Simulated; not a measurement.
`C[O][Ti]([Cl])([O]C)[O]C` + `CO[SiH2][AlH][CH3]` → `C[O][Ti]([O]C)([O]C)[O]C` + `[CH3][AlH][SiH2]Cl`  (redistribution)

Calculated with an electronic-structure code (gas phase, PBE0-D4/def2-TZVP geometries, no zero-point term in ΔE). CCSD(T)/CBS is the MP2 limit (def2-TZVPP, def2-QZVPP) plus CCSD(T) − MP2 in def2-TZVPP, frozen cores. Functionals use def2-TZVPP. B3LYP here is the variant with VWN-RPA as its local correlation; programs differ in this. For Ti outer-core shells are correlated without core-valence functions, which leaves a few kJ/mol of doubt a bond. Scalar relativity is left out up to krypton. One conformer a species, not always the lowest.

`C[O][Ti]([Cl])([O]C)[O]C`:

Z-matrix (Å, degrees):
```
Ti
O 1 1.769
O 1 1.769 2 109.4
O 1 1.769 2 109.4 3 119.8
Cl 1 2.239 2 109.6 3 -120.1
C 1 3.046 2 118.4 3 11.4
C 1 3.045 2 95.9 3 123.0
C 1 3.045 2 13.8 3 -13.9
H 6 1.095 1 93.6 2 120.1
H 6 1.094 1 120.3 2 5.8
H 6 1.094 1 115.2 2 -127.2
H 7 1.094 1 115.0 2 116.4
H 7 1.095 1 93.7 2 3.7
H 7 1.094 1 120.5 2 -110.6
H 8 1.095 1 93.6 2 171.1
H 8 1.094 1 115.1 2 -76.3
H 8 1.094 1 120.4 2 56.8
```

`CO[SiH2][AlH][CH3]`:

Cartesian coordinates in Å:
```
C 2.082 -0.453 -0.284
O 1.139 -1.454 -0.571
Si -0.178 -1.698 0.410
Al -1.685 0.263 0.501
C -1.276 1.911 -0.471
H 1.615 0.538 -0.201
H 2.809 -0.419 -1.098
H 2.618 -0.660 0.650
H 0.290 -2.080 1.783
H -0.857 -2.898 -0.156
H -3.010 0.178 1.386
H -2.178 2.443 -0.784
H -0.652 1.736 -1.351
H -0.719 2.592 0.185
```

`C[O][Ti]([O]C)([O]C)[O]C`:

Cartesian coordinates in Å:
```
C 0.999 -0.402 2.846
O 0.975 -0.365 1.457
Ti -0.001 0.000 0.000
O -1.530 0.779 0.511
C -2.916 0.773 0.405
O -0.390 -1.498 -0.900
C -0.169 -2.237 -2.057
O 0.943 1.085 -1.068
C 2.086 1.866 -1.195
H 1.922 0.055 3.218
H 0.148 0.141 3.275
H 0.964 -1.438 3.201
H -3.369 0.872 1.398
H -3.278 -0.158 -0.047
H -3.256 1.613 -0.211
H -1.121 -2.602 -2.457
H 0.467 -3.103 -1.841
H 0.321 -1.632 -2.829
H 2.567 1.675 -2.160
H 1.828 2.930 -1.146
H 2.809 1.648 -0.400
```

`[CH3][AlH][SiH2]Cl`:

Cartesian coordinates in Å:
```
C -0.494 -0.510 -1.762
Al -0.700 -0.617 0.171
Si 0.743 0.727 1.652
Cl 2.080 1.825 0.495
H 0.322 0.151 -2.063
H -1.417 -0.145 -2.225
H -0.307 -1.502 -2.187
H -1.795 -1.562 0.837
H 0.000 1.714 2.487
H 1.567 -0.082 2.595
```

```json
{"level": "PBE-D4", "ΔE (kJ/mol)": "18.2", "difference from CCSD(T)/CBS": "-5.9"}
{"level": "r2SCAN-D4", "ΔE (kJ/mol)": "23.9", "difference from CCSD(T)/CBS": "-0.2"}
{"level": "B3LYP-D4", "ΔE (kJ/mol)": "23.3", "difference from CCSD(T)/CBS": "-0.8"}
{"level": "ωB97X-V", "ΔE (kJ/mol)": "21.9", "difference from CCSD(T)/CBS": "-2.2"}
{"level": "ωB97M-V", "ΔE (kJ/mol)": "22.7", "difference from CCSD(T)/CBS": "-1.4"}
{"level": "PBE", "ΔE (kJ/mol)": "17.4", "difference from CCSD(T)/CBS": "-6.7"}
{"level": "PBE0", "ΔE (kJ/mol)": "19.7", "difference from CCSD(T)/CBS": "-4.4"}
{"level": "HF/def2-TZVPP", "ΔE (kJ/mol)": "24.5", "difference from CCSD(T)/CBS": "0.4"}
{"level": "MP2/def2-TZVPP", "ΔE (kJ/mol)": "30.1", "difference from CCSD(T)/CBS": "6.0"}
{"level": "SCS-MP2/def2-TZVPP", "ΔE (kJ/mol)": "28.4", "difference from CCSD(T)/CBS": "4.3"}
{"level": "CCSD(T)/def2-TZVPP", "ΔE (kJ/mol)": "25.8", "difference from CCSD(T)/CBS": "1.7"}
{"level": "HF/def2-QZVPP", "ΔE (kJ/mol)": "25.4", "difference from CCSD(T)/CBS": "1.3"}
{"level": "MP2/def2-QZVPP", "ΔE (kJ/mol)": "29.5", "difference from CCSD(T)/CBS": "5.4"}
{"level": "HF/CBS(def2)", "ΔE (kJ/mol)": "25.5", "difference from CCSD(T)/CBS": "1.4"}
{"level": "MP2/CBS(def2)", "ΔE (kJ/mol)": "28.5", "difference from CCSD(T)/CBS": "4.4"}
{"level": "CCSD/CBS(def2)", "ΔE (kJ/mol)": "21.0", "difference from CCSD(T)/CBS": "-3.1"}
{"level": "CCSD(T)/CBS", "ΔE (kJ/mol)": "24.1", "difference from CCSD(T)/CBS": "0"}
```

Largest T1 diagnostic among the species: 0.022, so the coupled-cluster value is less sure than usual.

CCSD(T)/CBS has its own doubt, a few kJ/mol and more with outer-core shells, so smaller differences from it don't rank the levels.

Wall times of runs on species here (10 to 21 atoms): PBE0-D4/def2-TZVPP single point (4 runs), 2.5 to 9.6 s each on 2 to 4 threads, plus one NVIDIA H100 GPU for 2 of the runs; r2SCAN-D4/def2-TZVPP single point (4 runs), 2.7 to 12 s each on 2 to 4 threads, plus one NVIDIA H100 GPU for 2 of the runs; B3LYP-D4/def2-TZVPP single point (4 runs), 3.1 to 16 s each on 2 to 4 threads, plus one NVIDIA H100 GPU for 2 of the runs; wB97M-V/def2-TZVPP single point (4 runs), 4.7 to 30 s each on 2 to 4 threads, plus one NVIDIA H100 GPU for 2 of the runs; PBE0-D4/def2-TZVP relaxation (4 runs), 30 s to 7.7 min each on 2 to 4 threads, plus one NVIDIA H100 GPU for 2 of the runs; PBE0-D4/def2-TZVP vibrational analysis, 5.8 min on 2 threads. They ran on various AMD EPYC and Arm Neoverse processors. The hosts and some GPUs were shared, and the program was a development build.
